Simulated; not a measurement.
Consider the cleavage of the Si–Sn bond: `[SiH3][SnH2][Cl]` + `OC1[SiH2]S1` → `[SiH3]OC1[SiH2]S1` + `[Cl][SnH3]`.

Computed with an electronic-structure code on PBE0-D4/def2-TZVP structures; ΔE is electronic, products minus reactants. CCSD(T)/CBS is the MP2 limit (def2-TZVPP, def2-QZVPP) plus CCSD(T) − MP2 in def2-TZVPP, frozen cores. DFT in def2-TZVPP. B3LYP here is the variant with VWN-RPA as its local correlation; programs differ in this. Elements past krypton have def2 core potentials. For Sn outer-core shells are correlated without core-valence functions, which leaves a few kJ/mol of doubt a bond. Each species was taken in one conformer, which may not be the lowest.

| level | ΔE (kJ/mol) | difference from CCSD(T)/CBS |
| --- | --- | --- |
| PBE0-D4 | -35.7 | 10.8 |
| B3LYP-D4 | -49.0 | -2.5 |
| ωB97M-V | -51.1 | -4.6 |
| B3LYP | -45.3 | 1.2 |
| SCS-MP2/def2-TZVPP | -58.6 | -12.1 |
| CCSD/def2-TZVPP | -53.1 | -6.6 |
| CCSD(T)/def2-TZVPP | -51.9 | -5.4 |
| MP2/def2-QZVPP | -51.9 | -5.4 |
| SCS-MP2/def2-QZVPP | -56.1 | -9.6 |
| CCSD/CBS(def2) | -47.7 | -1.2 |
| CCSD(T)/CBS | -46.5 | 0 |

Largest T1 diagnostic among the species: 0.014.

In def2-TZVPP, CCSD(T) changes the Hartree–Fock value by +12.2 kJ/mol (the triples alone add +1.2 kJ/mol) and MP2 changes it by +9.6 kJ/mol. The D4 term adds −3.7 kJ/mol with B3LYP and −2.1 kJ/mol with PBE0; it sums over pairs of atoms, weighted by their polarisabilities, and B3LYP, whose exchange is more repulsive, gets the larger term. From PBE to PBE0 (25 % exact exchange), in def2-TZVPP and without D4, ΔE moves by −5.6 kJ/mol.

CCSD(T)/CBS has its own doubt, a few kJ/mol and more with outer-core shells, so smaller differences from it don't rank the levels.

Wall times of runs on species here (5 to 11 atoms): PBE0-D4/def2-TZVPP single point (4 runs), 1.1 to 5.5 s each on 2 to 4 threads; B97M-V/def2-TZVPP single point (3 runs), 2.7 to 11 s each on 2 threads; PBE0-D4/def2-TZVP relaxation (4 runs), 5.5 to 54 s each on 2 to 4 threads; PBE0-D4/def2-TZVP vibrational analysis (3 runs), 15 s to 2.5 min each on 2 threads. The processor was Arm Neoverse V1 (where recorded). Some hosts were shared, and the program was a development build.
